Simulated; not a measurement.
Q: These are the eigenvalues of the occupied orbitals of an atom or ion with whole-number occupations (hartree). Method: scalar-relativistic Kohn-Sham, PBE, spin-polarised, spherical densities, finite nucleus; Fermi nuclear charge, rms radius of each element as measured or else 0.836 A^(1/3) + 0.57 fm; computed with a radial shooting solver on a logarithmic mesh with Libxc functionals.

orbital  eigenvalue
1s down   -5374.925
1s up     -5374.925
2s up     -1044.395
2s down   -1044.394
2p up     -835.9367
2p down   -835.9360
3s up     -272.6363
3s down   -272.6185
3p up     -215.9696
3p down   -215.9505
3d up     -173.7095
3d down   -173.6944
4s up     -74.36092
4s down   -74.34974
4p up     -55.92147
4p down   -55.91233
4d up     -39.81716
4d down   -39.80680
4f up     -23.64044
4f down   -23.62362
5s up     -18.53873
5s down   -18.48687
5p up     -12.60685
5p down   -12.54142
5d up      -7.05620
5d down    -6.98205
6s up      -3.98877
6s down    -3.92880
6p up      -2.53987
6p down    -2.49839
5f up      -1.97306
5f down    -1.90216

Which element is it, and in what charge state? The configuration may be excited. Open shells, if any, are filled with parallel spins first.

A: Z = 101, mendelevium, charge +4: Md4+ in [Rn] 5f11. The list shows which subshells hold electrons but not how many an open one holds; the 1s level, -5374.9 hartree, gives Z - s = 103.7 by -(Z - s)^2/2, which with screening and relativity narrows Z to a few neighbours, and the depths of the outer levels then fix element, charge and occupations together.

The calculation behind this took 0.44 s of wall time on one thread (processor not recorded).
